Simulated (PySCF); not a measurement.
## Vertical excitation energies

Compound: C₆H₉ClO₂.
Geometry (PBE0-D3(BJ)/def2-SVP, Å), atoms numbered from 1 in this order:
```
atom  x, y, z in Å
C1     0.8397    1.8471    0.3162
C2    -0.3798    0.9527    0.1976
C3    -1.7108    1.6117    0.4148
C4    -1.8307    2.9374    0.7010
C5    -3.0989    3.6033    0.9231
O6    -4.2067    3.1774    0.9107
Cl7   -2.8234    5.3735    1.2678
O8    -2.8081    0.8670    0.3199
C9    -2.7571   -0.5117    0.0492
H10    1.7541    1.2629    0.1419
H11    0.8167    2.6615   -0.4226
H12    0.9151    2.2971    1.3169
H13   -0.3984    0.4774   -0.7992
H14   -0.2984    0.1147    0.9122
H15   -0.9344    3.5460    0.7720
H16   -3.7993   -0.8520    0.0261
H17   -2.2928   -0.7265   -0.9268
H18   -2.2210   -1.0681    0.8350
```

Method: TDDFT PBE0/def2-SVPD, vertical, gas phase, core orbitals frozen in the response (PySCF).

Task: What does the calculation give for the low-lying excited states?

Result: 

```csv
state,E (eV),ν̃ (cm⁻¹),f,|μ| (D),"main configurations (H = HOMO, L = LUMO)"
S1,4.56,36760,0.0002,0.10,H-1→L (96%)
S2,5.23,42180,0.505,5.05,H→L (97%)
S3,5.74,46270,0.0005,0.15,H-2→L (98%)
S4,6.09,49130,0.0063,0.52,H-3→L (89%)
S5,6.38,51420,0.0050,0.46,H→L+1 (97%)
S6,6.78,54700,0.0036,0.37,"H→L+3 (53%), H→L+2 (44%)"
S7,6.90,55650,0.0001,0.06,H-4→L (95%)
S8,7.14,57580,0.0000,0.02,"H→L+2 (48%), H→L+3 (42%)"
S9,7.25,58500,0.017,0.79,H-1→L+1 (96%)
S10,7.32,59030,0.0018,0.26,H→L+4 (87%)
```

Triplets, Tamm–Dancoff:

```tsv
state	E (eV)	λ (nm)	main configurations (H = HOMO, L = LUMO)
T1	3.37	367.9	H→L (96%)
T2	4.17	297.6	H-1→L (93%)
T3	5.36	231.5	H-3→L (89%)
T4	5.61	221.1	H-2→L (96%)
```

The lowest singlet comes at 272 nm (440 kJ/mol) in the ultraviolet; it is dark (f under 0.0005); its leading configuration is HOMO-1→LUMO (96%). The most intense listed level is S2 at 5.23 eV (237 nm, f = 0.505), 0.67 eV above S1. Löwdin shares by element: HOMO carbon 51% or more, oxygen 26% (atoms not listed hold the other 23%); LUMO carbon 56% or more, oxygen 18% or more (atoms not listed hold the other 26%). The listed states span 2.76 eV, and the widest gap between neighbours is 0.67 eV (S1 to S2). The oscillator strengths of these states sum to 0.540; summed over the whole spectrum of an exact calculation they would give the number of electrons, 78 (Thomas–Reiche–Kuhn). Orbital energies (eV): HOMO-3 -8.67, HOMO-2 -8.60, HOMO-1 -7.86, HOMO -7.27, LUMO -1.51, LUMO+1 0.11, LUMO+2 0.73. All these states lie below the vertical ionisation energy of 9.04 eV (ΔSCF). The window holds the lowest 10 singlets.

One conformer stands for the species.

Time and hardware: the TDDFT PBE0/def2-SVPD run behind this (18 atoms in its input) took 4.8 min (wall time) on one thread of Arm Neoverse V2, with a peak memory of 1 GiB. The host was shared, so the time is rough.
